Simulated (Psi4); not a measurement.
CHO$_{3}$, charge -1, singlet, at a GFN2-xTB geometry (a gas-phase anion, which may not be bound at this level). Base run: B3LYP/6-31G** in Psi4.

Here is a job for Psi4.
```
memory 2 GB

molecule mol {
-1 1
  O     1.133934   -0.595474    0.060069
  C    -0.172049    0.046248   -0.010546
  O    -0.117490    1.273465    0.033117
  O    -1.108087   -0.728969   -0.101257
  H     1.765446    0.130336    0.127853
}

set basis 6-31g**
set reference rks

energy('b3lyp')
print_variables()
```

The base run was repeated with changes; each row names its change, and settings that it needs were set with it.

```csv
change,ΔE vs base (kcal/mol),<S^2>,SCF cycles
base,0.000,0.000,9
reference = unrestricted,0.000,0.000,9
charge = -2; multiplicity = 2,244.7,0.751,12
charge = 0; multiplicity = 4,237.9,3.759,15
charge = -1; multiplicity = 3,155.0,2.011,13
charge = 0; multiplicity = 2,74.7,0.758,12
charge = 1; multiplicity = 1,391.2,0.000,13
charge = -1; multiplicity = 5,328.6,6.012,17
```

Open shells are given as the SCF converged; they aren't shown to be the lowest states, and a large step between rows can be another state.

All states are at the same geometry, so the differences are vertical. Another spin state of an ion may lie lower. Anions depend strongly on diffuse functions, and one that lies above the neutral species isn't bound at this level. A row whose <S^2> is well above S(S+1) is a mixture of spin states.
